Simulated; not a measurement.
The numbers below are computed, except where a source is named.
Ionisation of Th9+, [Hg] 6p1, to Th10+, [Hg], under several functionals. Scalar-relativistic Kohn-Sham, spin-polarised, spherical densities, point nucleus; open shells are filled with parallel spins first (spin-orbit coupling, left out, can overturn this in heavy ions); a radial shooting solver on a logarithmic mesh with Libxc functionals. Known Delta-SCF values: LDA (Slater exchange, VWN5 correlation) 126.65 eV; OLYP 125.96 eV; HCTH/407 126.35 eV. What does AM05 give, and what is its highest occupied eigenvalue?

Answer. 126.14 eV by Delta-SCF; the 6p eigenvalue is -119.75 eV. NIST: 133 eV (theoretical).

Run times: 8 timed runs behind this took 0.28 to 0.32 s of wall time each (median 0.29 s), on one thread (processor not recorded).
